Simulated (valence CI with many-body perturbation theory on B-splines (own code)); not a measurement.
**Bk XVI: E2, M1 decay**

Calculated by configuration interaction combined with many-body perturbation theory (CI+MBPT): four valence electrons over a frozen Dirac-Fock core [Xe] 4f14 5d10, a basis of 8 s, 8 p, 9 d, 9 f, 6 g, 3 h, 2 i functions for each j, with the one-electron correlation potential Σ1 (screened to all orders), the two-electron term Σ2, the three-electron term Σ3, Breit, model QED; selected single and double excitations, second order for the rest (own B-spline code, finite nucleus).

No measured levels were compared; by estimate terms of the open shell hold to a few per cent of their energy, and close levels can change places; configurations with another count of f electrons can be misplaced by thousands of cm⁻¹. Core correlation moves these levels by up to 31000 cm⁻¹, and in measured spectra 5 to 20 % of such shifts remained as error; rates that hang on mixing are uncertain with them.

Lines 1 to 50 of 120 in falling wavelength, among levels below 315470 cm⁻¹, chosen from the decays that carry over 1 % of a level's rate. Wavelengths and rates use the calculated energies, so an error of 2000 cm⁻¹ moves a line at 12970 Å by 26 % and its rate by three times that or more. Electric multipoles are in the length gauge, E1 and E2 with the static RPA response of the core. S is in atomic units (e²a₀⁴ for E2 and M2, e²a₀⁶ for E3), for M1 in squared Bohr magnetons. Weak lines are less certain than strong ones. Lines between different terms over intervals too small for the method are left out, as are lines whose strength nearly cancels.

Levels are named by their leading jj configuration (3d3/2^4 stands for four electrons in 3d with j = 3/2), which in mixed levels can hold well under half, so a name can repeat and another be missing.

| λ vac (Å) | Upper | Lower | Type | A (s⁻¹) | S (a.u.) |
| --- | --- | --- | --- | --- | --- |
| 14490 | (5f5/2 5f7/2 6s^2) J=1 | (5f5/2^2 6s^2) J=0 | M1 | 5.18e+00 | 1.75e+00 |
| 12970 | (5f5/2 6s^2 6p1/2) J=2 | (5f5/2 6s^2 6p1/2) J=3 | M1 | 3.40e-01 | 1.37e-01 |
| 8178 | (5f5/2 5f7/2 6s^2) J=3 | (5f5/2^2 6s^2) J=2 | M1 | 3.87e+01 | 5.50e+00 |
| 7892 | (5f7/2^2 6s^2) J=6 | (5f5/2 5f7/2 6s^2) J=5 | M1 | 3.94e+01 | 9.34e+00 |
| 7354 | (5f5/2 5f7/2 6s^2) J=2 | (5f5/2 5f7/2 6s^2) J=3 | M1 | 1.23e+01 | 9.05e-01 |
| 7176 | (5f7/2^2 6s^2) J=2 | (5f5/2 5f7/2 6s^2) J=1 | M1 | 2.17e+01 | 1.48e+00 |
| 6899 | (5f7/2 6s^2 6p1/2) J=3 | (5f5/2 6s^2 6p1/2) J=2 | M1 | 3.53e+01 | 3.01e+00 |
| 6835 | (5f5/2^2 6s^2) J=4 | (5f7/2 6s^2 6p1/2) J=4 | M1 | 3.11e+00 | 3.32e-01 |
| 6461 | (5f5/2 5f7/2 6s^2) J=5 | (5f5/2^2 6s^2) J=4 | M1 | 8.54e+01 | 9.39e+00 |
| 6317 | (5f5/2^2 6s^2) J=4 | (5f7/2 6s^2 6p1/2) J=3 | M1 | 5.38e-01 | 4.53e-02 |
| 6063 | (5f7/2^2 6s^2) J=4 | (5f5/2 5f7/2 6s^2) J=4 | M1 | 4.07e+01 | 3.03e+00 |
| 5590 | (5f5/2 5f7/2 6s^2) J=6 | (5f7/2^2 6s^2) J=6 | M1 | 2.18e+01 | 1.84e+00 |
| 5566 | (5f7/2^2 6s^2) J=4 | (5f5/2 5f7/2 6s^2) J=3 | M1 | 6.12e+01 | 3.52e+00 |
| 4880 | (5f7/2^2 6s^2) J=2 | (5f5/2 5f7/2 6s^2) J=2 | M1 | 9.71e+01 | 2.09e+00 |
| 4611 | (5f5/2 5f7/2 6s^2) J=3 | (5f5/2^2 6s^2) J=4 | M1 | 1.52e+00 | 3.87e-02 |
| 4503 | (5f7/2 6s^2 6p1/2) J=3 | (5f5/2 6s^2 6p1/2) J=3 | M1 | 5.09e+00 | 1.21e-01 |
| 4317 | (5f5/2 5f7/2 6s^2) J=4 | (5f5/2^2 6s^2) J=4 | M1 | 3.28e+01 | 8.81e-01 |
| 4273 | (5f7/2 6s^2 6p1/2) J=4 | (5f5/2 6s^2 6p1/2) J=3 | M1 | 1.38e+02 | 3.60e+00 |
| 4136 | (5f7/2^2 6s^2) J=4 | (5f5/2 5f7/2 6s^2) J=5 | M1 | 1.26e+01 | 2.97e-01 |
| 3954 | (5f5/2^2 6s^2) J=2 | (5f7/2 6s^2 6p1/2) J=3 | M1 | 5.25e-01 | 6.02e-03 |
| 3925 | (5f5/2^2 6s^2) J=0 | (5f5/2^2 6s^2) J=2 | E2 | 6.54e-01 | 5.44e-01 |
| 3872 | (5f5/2 5f7/2 6s^2) J=2 | (5f5/2^2 6s^2) J=2 | M1 | 5.89e+01 | 6.34e-01 |
| 3586 | (5f5/2 6s^2 6p1/2) J=2 | (6s^2 6p1/2^2) J=0 | E2 | 2.67e-01 | 7.08e-01 |
| 3321 | (5f5/2 5f7/2 6s^2) J=5 | (5f7/2 6s^2 6p1/2) J=4 | M1 | 1.35e+01 | 2.01e-01 |
| 3272 | (5f5/2 5f7/2 6s^2) J=6 | (5f5/2 5f7/2 6s^2) J=5 | M1 | 9.01e+01 | 1.52e+00 |
| 3088 | (5f5/2 5f7/2 6s^2) J=1 | (5f5/2^2 6s^2) J=2 | M1 | 9.46e+00 | 3.10e-02 |
| 2934 | (5f7/2^2 6s^2) J=2 | (5f5/2 5f7/2 6s^2) J=3 | M1 | 3.96e+01 | 1.85e-01 |
| 2753 | (5f5/2 5f7/2 6s^2) J=3 | (5f7/2 6s^2 6p1/2) J=4 | M1 | 6.06e+00 | 3.28e-02 |
| 2665 | (5f5/2 5f7/2 6s^2) J=3 | (5f7/2 6s^2 6p1/2) J=3 | M1 | 2.32e+00 | 1.14e-02 |
| 2665 | (5f5/2 5f7/2 6s^2) J=3 | (5f7/2 6s^2 6p1/2) J=3 | E2 | 1.36e+00 | 1.14e+00 |
| 2646 | (5f5/2 5f7/2 6s^2) J=4 | (5f7/2 6s^2 6p1/2) J=4 | M1 | 2.99e+00 | 1.85e-02 |
| 2629 | (5f5/2^2 6s^2) J=4 | (5f5/2 6s^2 6p1/2) J=3 | M1 | 3.37e+01 | 2.04e-01 |
| 2629 | (5f5/2^2 6s^2) J=4 | (5f5/2 6s^2 6p1/2) J=3 | E2 | 2.10e+00 | 2.12e+00 |
| 2522 | (5f7/2^2 6s^2) J=4 | (5f5/2^2 6s^2) J=4 | M1 | 1.57e+01 | 8.41e-02 |
| 2513 | (5f5/2^2 6s^2) J=2 | (5f5/2 6s^2 6p1/2) J=2 | M1 | 4.61e+00 | 1.36e-02 |
| 2513 | (5f5/2^2 6s^2) J=2 | (5f5/2 6s^2 6p1/2) J=2 | E2 | 3.35e+00 | 1.50e+00 |
| 2338 | (5f7/2^2 6s^2) J=6 | (5f7/2 6s^2 6p1/2) J=4 | E2 | 8.41e-01 | 6.81e-01 |
| 2105 | (5f5/2^2 6s^2) J=2 | (5f5/2 6s^2 6p1/2) J=3 | E2 | 1.14e+00 | 2.10e-01 |
| 2093 | (5f7/2^2 6s^2) J=0 | (5f5/2 5f7/2 6s^2) J=1 | M1 | 6.16e+02 | 2.10e-01 |
| 1956 | (5f5/2 5f7/2 6s^2) J=2 | (5f7/2 6s^2 6p1/2) J=3 | M1 | 3.18e+01 | 4.41e-02 |
| 1956 | (5f5/2 5f7/2 6s^2) J=2 | (5f7/2 6s^2 6p1/2) J=3 | E2 | 5.18e+00 | 6.62e-01 |
| 1923 | (5f5/2 5f7/2 6s^2) J=3 | (5f5/2 6s^2 6p1/2) J=2 | M1 | 2.19e+01 | 4.04e-02 |
| 1842 | (5f7/2^2 6s^2) J=4 | (5f7/2 6s^2 6p1/2) J=4 | M1 | 6.76e+01 | 1.41e-01 |
| 1841 | (5f7/2^2 6s^2) J=0 | (5f5/2 5f7/2 6s^2) J=2 | E2 | 1.22e+01 | 2.30e-01 |
| 1802 | (5f7/2^2 6s^2) J=4 | (5f7/2 6s^2 6p1/2) J=3 | M1 | 4.84e+01 | 9.45e-02 |
| 1734 | (5f5/2 5f7/2 6s^2) J=1 | (5f7/2 6s^2 6p1/2) J=3 | E2 | 6.57e+00 | 2.76e-01 |
| 1674 | (5f5/2 5f7/2 6s^2) J=3 | (5f5/2 6s^2 6p1/2) J=3 | M1 | 1.51e+01 | 1.84e-02 |
| 1648 | (5f5/2 5f7/2 6s^2) J=6 | (5f7/2 6s^2 6p1/2) J=4 | E2 | 4.90e+00 | 6.92e-01 |
| 1634 | (5f5/2 5f7/2 6s^2) J=4 | (5f5/2 6s^2 6p1/2) J=3 | M1 | 1.40e+02 | 2.04e-01 |
| 1532 | (5f5/2^2 6s^2) J=0 | (5f5/2 6s^2 6p1/2) J=2 | E2 | 3.47e+01 | 2.62e-01 |

The run behind this took 15 min on one thread of Arm Neoverse N1. The host was shared with other jobs, which can slow a run.
